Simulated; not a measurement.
Removal energies from the mendelevium ion Md13+, [Hg] 5f7 6p1, by Delta-SCF beside the eigenvalue of the level emptied. Calculated with a radial shooting solver on a logarithmic mesh with Libxc functionals: scalar-relativistic Kohn-Sham, PBE, spin-polarised, spherical densities, finite nucleus; Fermi nuclear charge, rms radius of each element as measured or else 0.836 A^(1/3) + 0.57 fm. Open shells are filled with parallel spins first.

removed from	final configuration	Delta-SCF (eV)	-eigenvalue (eV)
6p	[Hg] 5f7	231.53	223.00
5f	[Hg] 5f6 6p1	243.06	230.79
6s	[Xe] 4f14 5d10 5f7 6s1 6p1	277.21	267.81
5d	[Xe] 4f14 5d9 5f7 6s2 6p1	384.31	370.96

Time and hardware: 5 timed runs behind this took 0.31 to 0.33 s of wall time each (median 0.33 s), on one thread (processor not recorded).
